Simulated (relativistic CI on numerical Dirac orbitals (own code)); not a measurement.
Radial Dirac CI calculation of No³⁺.

Command:

```sh
python run_levels.py task.json out
```

Input:

```
atom No  Z=102  charge=3  electrons=99
nucleus A=259  rms_radius_fm=5.8989
hamiltonian dirac-coulomb  breit=off  qed=on  c_scale=1
orbitals kli  potential=per-configuration
slater_scale 1
correlation none
mixing on
grid step=0.02 r_max=80.9
scf mixing=0.4 start=green max_iterations=150 tolerance=2e-08 node_fill=0
configurations
  [Rn] 5f13
  [Rn] 5f12 7s
end
```

Output:

```
SCF 1: [Rn] 5f13
 iter      energy (Ha)   residual   last orbital (Ha)
    1    -36655.857774   3.70e+00     -4.45480
    2    -36732.415176   1.31e+00     -2.66801
    3    -36738.214275   4.56e-01     -2.24572
    4    -36738.996422   2.05e-01     -2.26286
    5    -36739.180664   2.78e-02     -2.17895
    6    -36739.184667   5.41e-03     -2.16877
    7    -36739.184742   3.78e-03     -2.17001
    8    -36739.185245   3.39e-04     -2.17234
    9    -36739.185230   2.23e-05     -2.17219
   10    -36739.185226   2.51e-06     -2.17217
   11    -36739.185226   1.50e-07     -2.17217
   12    -36739.185226   1.72e-08     -2.17217
SCF 2: [Rn] 5f12 7s
 iter      energy (Ha)   residual   last orbital (Ha)
    1    -36660.489284   3.59e+00     -1.90292
    2    -36731.848892   1.33e+00     -1.31211
    3    -36737.875100   4.41e-01     -1.14728
    4    -36738.534330   2.48e-01     -1.13483
    5    -36738.742354   7.04e-02     -1.11126
    6    -36738.751315   2.16e-02     -1.09941
    7    -36738.754690   2.25e-03     -1.10165
    8    -36738.755182   2.05e-03     -1.10208
    9    -36738.755010   1.79e-05     -1.10177
   10    -36738.755007   2.00e-05     -1.10176
   11    -36738.755009   7.76e-07     -1.10177
   12    -36738.755009   2.43e-07     -1.10177
   13    -36738.755009   3.21e-09     -1.10177
orbital energies (Ha): 5p3/2 -11.6178  5d3/2 -7.1926  5d5/2 -6.6033  6s -3.7584  6p1/2 -2.8284  6p3/2 -2.1722  5f5/2 -1.7140  5f7/2 -1.6245
configuration averages (Ha): Dirac-Coulomb, Breit, QED
  5f13                        -36739.185226    0.000000   39.657778
  5f12 7s                     -36738.755009    0.000000   39.660558
levels: no., configuration, term, J, E (cm-1), weight
   1 5f13                   2F*  7/2              0.0  1.00
   2 5f13                   2F*  5/2          18762.3  1.00
   3 5f12 7s                4H   13/2         76684.2  0.97
   4 5f12 7s                2H   11/2         78140.8  0.65
   5 5f12 7s                4F   9/2          81548.2  0.62
   6 5f12 7s                2F   7/2          82429.5  0.41
   7 5f12 7s                2D   3/2          94866.2  0.46
   8 5f12 7s                2D   5/2          95051.1  0.46
   9 5f12 7s                4H   11/2         95147.0  0.67
  10 5f12 7s                4H   9/2          95274.7  0.69
  11 5f12 7s                4F   7/2          99858.6  0.37
  12 5f12 7s                4F   9/2         100070.2  0.32
  13 5f12 7s                2F   7/2         101373.9  0.46
  14 5f12 7s                4F   5/2         101568.4  0.53
lowest total energy -36699.564086 Ha
end: converged
```

Against the reference input this run has: grid step 0.02, Breit term off, node fill of the KLI weights 0. The reference run ends at -36644.339933 Ha with Breit and QED terms.

With so few configurations and no correlation, terms lie too far apart (by 10 to 50 % or more near neutrality), their order can be wrong, and levels of other configurations are missing. Levels that differ in their count of f electrons can be misplaced by tens of thousands of cm⁻¹.
